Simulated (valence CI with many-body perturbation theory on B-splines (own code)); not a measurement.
The numbers below are computed, except where a source is named.
## Hyperfine factors and g values of Rg XLIX

Method: configuration interaction combined with many-body perturbation theory (CI+MBPT): three valence electrons over a frozen Dirac-Fock core [Kr] 4d10 4f14, a basis of 11 s, 11 p, 9 d, 7 f, 5 g, 2 h, 1 i functions for each j, with the one-electron correlation potential Σ1 (screened to all orders), the two-electron term Σ2, the three-electron term Σ3, Breit, model QED; selected single and double excitations, second order for the rest (own B-spline code, finite nucleus).

The last digits are not significant, and no measured levels were compared; by estimate large intervals hold to a few tenths of a per cent, small ones and those within an open d or f shell to about a per cent. The list stops below the first excitations out of the core. The start configuration was taken from a lighter ion of the sequence.

A/g_I is the dipole constant over the nuclear g factor μ/I (μ in nuclear magnetons, uniformly magnetised nucleus), B/Q the quadrupole constant per barn. Both hold the static response of the core; the bare values leave it out. Large factors of s and p1/2 electrons are usually good to 5 to 10 %; those of open d and f shells near neutrality can be off by tens of per cent, and small factors of p3/2, d and f electrons come from cancelling terms and can be off by a factor of two or in sign, in half-filled shells by more. B is blank for J = 1/2, where it vanishes, and for nearly pure S terms. Energies count from the lowest level.

Levels are named by their leading jj configuration (3d3/2^4 stands for four electrons in 3d with j = 3/2), which in mixed levels can hold well under half, so a name can repeat and another be missing. Letters in brackets count levels of one name in rising energy.

| Level | E (eV) | g | A/g_I (MHz) | A/g_I bare | B/Q (MHz/b) | B/Q bare |
| --- | --- | --- | --- | --- | --- | --- |
| (5s^2 5p1/2) J=1/2 | 0.00 | 0.658 | 2440000 | 2360000 |  |  |
| (5s 5p1/2^2) J=1/2 | 110.83 | 2.058 | 5830000 | 5630000 |  |  |
| (5s^2 5p3/2) J=3/2 | 258.20 | 1.329 | 77400 | 71900 | 201000 | 193000 |
| (5s 5p1/2 5p3/2) J=3/2 [a] | 356.69 | 1.625 | 1060000 | 1020000 | 166000 | 159000 |
| (5s 5p1/2 5p3/2) J=5/2 | 364.41 | 1.337 | 1700000 | 1640000 | 170000 | 162000 |
| (5s 5p1/2 5p3/2) J=3/2 [b] | 373.54 | 1.025 | 192000 | 183000 | 102000 | 98000 |
| (5s 5p1/2 5p3/2) J=1/2 | 374.16 | 1.299 | -2600000 | -2510000 |  |  |

The run behind this needed 78 s (wall time) on one thread of Arm Neoverse V2. The host was shared with other jobs, which can slow a run.
